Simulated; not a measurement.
Abridged output of a molecular run:

```
Functional definition: HF
1688 factors; integrals over basis functions are off by at most 1.0e-3 eV
mean field evaluation 1: about -60716.7755 eV, gradient 4.0e1 eV
mean field evaluation 2: about -60717.0095 eV, gradient 4.0e1 eV
mean field evaluation 4: about -60721.3958 eV, gradient 4.7e0 eV
mean field evaluation 8: about -60721.4676 eV, gradient 2.2e-1 eV
mean field -60721.46785796 eV, -2231.4727852907 hartree, gradient 1.7e-6 eV, S^2 0.000000; 0 other end points of the search recorded, 0 dependent functions left out
13 core orbitals not correlated: weight in the atoms' cores, before any rotation towards them, 1.000 or more for the frozen orbitals, at most 0.000 for the correlated occupied ones
reference -60721.46785796 eV, -2231.4727852907 hartree; 19, 19 occupied and 252, 252 virtual orbitals, 1688 factors
second order -25.25916505 eV of doubles, -0.00000000 eV of singles
cycle   1  -25.45071867 eV  change   -1.9e-1 eV  update   1.1e-1
cycle   2  -26.17490957 eV  change   -7.2e-1 eV  update   3.4e-2
cycle   3  -26.29141362 eV  change   -1.2e-1 eV  update   1.6e-2
cycle   4  -26.28543994 eV  change    6.0e-3 eV  update   4.3e-3
cycle   5  -26.28612566 eV  change   -6.9e-4 eV  update   2.3e-3
cycle   6  -26.28671864 eV  change   -5.9e-4 eV  update   6.6e-4
cycle   7  -26.28651903 eV  change    2.0e-4 eV  update   3.3e-4
cycle   8  -26.28649302 eV  change    2.6e-5 eV  update   1.2e-4
cycle   9  -26.28649367 eV  change   -6.5e-7 eV  update   4.5e-5
perturbative correction -1.17870044 eV, -0.0433164421 hartree
Total energy: -60748.93305206 eV, -2232.4821125575 hartree
```

Its atoms:

Z-matrix (Å, degrees):
```
Ge
C 1 1.924
C 1 1.946 2 118.7
C 1 1.940 2 118.6 3 53.2
H 1 1.525 2 117.6 3 -152.2
C 2 1.328 1 123.6 3 -63.2
H 2 1.087 1 117.3 3 115.3
H 3 1.085 1 116.8 2 -5.8
H 3 1.085 1 118.7 2 -147.3
H 4 1.084 1 117.8 2 147.1
H 4 1.085 1 118.3 2 5.6
H 6 1.086 2 122.1 1 -2.4
H 6 1.086 2 121.6 1 177.6
```

Q: Which basis set was used?
A. def2-SVPD
B. def2-TZVPP
C. def2-TZVPPD
D. def2-QZVPP

A: B. It gives 284 functions.

Q: Write the keys of the input that set method, charge and spin (a neutral closed shell needs none for the last two).

A: 
```yaml
correlation: {method: ccsd_t}
```

Wall-clock time of a run on this molecule (13 atoms): CCSD(T)/def2-TZVPP single point, 6 s. It ran on one NVIDIA H100 GPU, with 2 threads of AMD EPYC 7R13. The host and GPU were shared, and the program was a development build.
